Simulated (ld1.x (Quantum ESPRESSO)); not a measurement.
Es (Z = 99) PAW: all-electron and pseudo phase curves

```json
{
 "Element": "Es",
 "Generator": "ld1.x (Quantum ESPRESSO) 7.5",
 "Type": "PAW",
 "Functional": "PBE",
 "Relativity": "scalar-relativistic",
 "Frozen core": "[Rn]",
 "Valence charge": "13",
 "Reference configuration": "5f11 6d0 7s0 7p0 (charge +2)",
 "Partial waves": "7s (bound, empty): rcut 2.50, rcutus 2.85 bohr; 7s channel at 1.7 Ry: rcut 2.50, rcutus 2.85 bohr; 7p (bound, empty): rcut 1.20, rcutus 1.65 bohr; 7p channel at 1.85 Ry: rcut 1.20, rcutus 1.65 bohr; 6d (bound, empty): rcut 2.45, rcutus 3.35 bohr; 6d channel at 1.95 Ry: rcut 2.45, rcutus 3.35 bohr; 5f (bound): rcut 1.00, rcutus 1.05 bohr; 5f channel at -0.7 Ry: rcut 1.00, rcutus 1.05 bohr",
 "Local potential": "all-electron potential smoothed inside 0.95 bohr (lloc = -1)",
 "Core correction": "Bessel-smoothed model core inside 0.70 bohr",
 "Augmentation charge": "PSQ, radius 0.95 bohr"
}
```

The phase is arctan(r·u′/u) with u = r·R(r), unwrapped; energies in Ry, scanned from -3 to 5 Ry. A pole is an energy at which the radial function vanishes at the test radius. The pseudo phase is shifted by a multiple of π to meet the all-electron one at the reference energy, and phase errors are pseudo minus all-electron; the curves can meet again beyond the range given. Levels narrower than the energy grid can be missing from the lists of poles.

Q: For each channel, where are the poles, and over which energies does the pseudopotential scatter like the atom?

A:

```json
{"channel": "s", "radius (bohr)": "3.66", "reference energy (Ry)": "-1.14", "poles, all-electron": "-0.33, 4.37", "poles, pseudo": "-0.33, 4.21", "unbroken range about the reference energy with phases within 0.05 rad": "the whole range", "phase error 1 Ry above the reference energy (rad)": "-0.000"}
{"channel": "p", "radius (bohr)": "3.66", "reference energy (Ry)": "-0.73", "poles, all-electron": "-2.84, 0.91", "poles, pseudo": "-2.84, 0.91", "unbroken range about the reference energy with phases within 0.05 rad": "above -2.9", "phase error 1 Ry above the reference energy (rad)": "+0.000"}
{"channel": "d", "radius (bohr)": "3.66", "reference energy (Ry)": "-0.96", "poles, all-electron": "-0.63, 2.83", "poles, pseudo": "-0.64, 2.81", "unbroken range about the reference energy with phases within 0.05 rad": "below 4.1", "phase error 1 Ry above the reference energy (rad)": "-0.005"}
{"channel": "f", "radius (bohr)": "3.66", "reference energy (Ry)": "-1.40", "poles, all-electron": "-1.38, 1.50", "poles, pseudo": "-1.38, 1.49", "unbroken range about the reference energy with phases within 0.05 rad": "below 3.3", "phase error 1 Ry above the reference energy (rad)": "-0.000"}
```

Note: ghost states, extra bound levels that the all-electron valence spectrum of the same l lacks: p at -357.1 eV, s at -341.5 eV, s at -112.6 eV, d at -48.1 eV, p at -38.7 eV. A true bound ghost makes a file unfit for plane-wave use. The 7p radius (1.65 bohr) lies inside the outermost node of the all-electron wave (1.95 bohr), which a nodeless pseudo-wave cannot match soundly.

Phases in the d channel:

| E (Ry) | all-electron | pseudo |
| --- | --- | --- |
| -3.00 | 1.379 | 1.379 |
| -2.76 | 1.366 | 1.366 |
| -2.52 | 1.350 | 1.350 |
| -2.28 | 1.328 | 1.328 |
| -2.04 | 1.299 | 1.298 |
| -1.80 | 1.253 | 1.252 |
| -1.56 | 1.170 | 1.169 |
| -1.32 | 0.954 | 0.952 |
| -1.08 | -0.203 | -0.205 |
| -0.84 | -1.364 | -1.364 |
| -0.60 | -1.591 | -1.593 |
| -0.36 | -1.696 | -1.699 |
| -0.12 | -1.780 | -1.784 |
| 0.12 | -1.877 | -1.883 |
| 0.36 | -2.028 | -2.040 |
| 0.60 | -2.349 | -2.376 |
| 0.84 | -3.159 | -3.207 |
| 1.08 | -3.998 | -4.015 |
| 1.32 | -4.330 | -4.335 |
| 1.56 | -4.477 | -4.478 |
| 1.80 | -4.558 | -4.558 |
| 2.04 | -4.611 | -4.611 |
| 2.28 | -4.650 | -4.650 |
| 2.52 | -4.680 | -4.681 |
| 2.76 | -4.705 | -4.707 |
| 3.00 | -4.728 | -4.732 |
| 3.24 | -4.750 | -4.756 |
| 3.48 | -4.772 | -4.783 |
| 3.72 | -4.796 | -4.814 |
| 3.96 | -4.823 | -4.855 |
| 4.20 | -4.857 | -4.918 |
| 4.44 | -4.903 | -5.040 |
| 4.68 | -4.973 | -5.391 |
| 4.92 | -5.102 | -6.713 |

Time and hardware: the calculation behind this needed 2.7 s of wall time on one thread (processor not recorded).
